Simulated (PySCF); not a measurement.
Structure from NMR data

An unknown has the formula C2H6O4Si. Its calculated NMR data are:

¹H NMR (500 MHz, computed): δ 8.07 (s, 1H), 3.00 (br s, 2H), 0.25 (s, 3H).

¹³C{¹H} NMR (computed): δ 166.9 (CH), -3.1 (CH3).

Theory: PBE0/pcSseg-1 with gauge-including orbitals, structure optimised with GFN2-xTB, in PySCF 2.14.0 with density-fitted response routines (no relativistic terms, isolated molecule, one computed conformer, fast rotation and ring inversion assumed for equivalent nuclei).

Referencing at the same level of theory: ¹H (σref 31.72), ¹³C (σref 186.93) vs TMS.

Q: Which candidate is it?
A. O=C(O)CO[SiH2]O
B. C[Si](O)(O)OC=O
C. COC(=O)[SiH](O)O

A: B. 

- The formula gives 1 degree of unsaturation (no ring in the answer).
- 2 carbon signals for 2 carbons: no two carbons are equivalent.
- Carbon types of the structure: 1 × CH, 1 × CH3, leaving 2 H on heteroatoms.
- δC 166.9: carbonyl carbon.
- δC -3.1: methyl carbon bonded to Si; an electropositive neighbour leaves it electron-rich and shielded.
- δH 8.07: hydrogen on a carbonyl carbon.
- δH 3.00: hydrogen on an oxygen bonded to Si; exchangeable; this is the value without hydrogen bonding to other molecules.
- δH 0.25: hydrogen on a methyl carbon bonded to Si; an electropositive neighbour shields it, as in TMS itself.

The others: O=C(O)CO[SiH2]O has carbons computed at 177.2, 62.4, with a different DEPT pattern; COC(=O)[SiH](O)O has carbons computed at 188.9, 51.4, with a different DEPT pattern.

The OH or NH signal is concentration- and solvent-dependent in practice; the value given is the gas-phase one. Shifts are as computed. Against solution values, carbons near 30 ppm lie about +3 ppm off and those near 130 ppm about +5 ppm. Of 1309 compounds with measured shifts, 239 miss one by over three times the rms of a fit or turn the order of signals round; such compounds aren't used in these exercises. No couplings were computed; multiplicities are counted from neighbouring protons, with m where these are inequivalent, close in shift, in a saturated or five-membered ring or joined by F or P, and br s for small geminal =CH2 splittings.

Run times: 3 timed runs behind this (PBE0/pcSseg-1 NMR shielding; inputs of 13 atoms) needed 19 to 43 s of wall time each, on one thread of Arm Neoverse N1 or Arm Neoverse V2. The hosts were shared with other jobs.
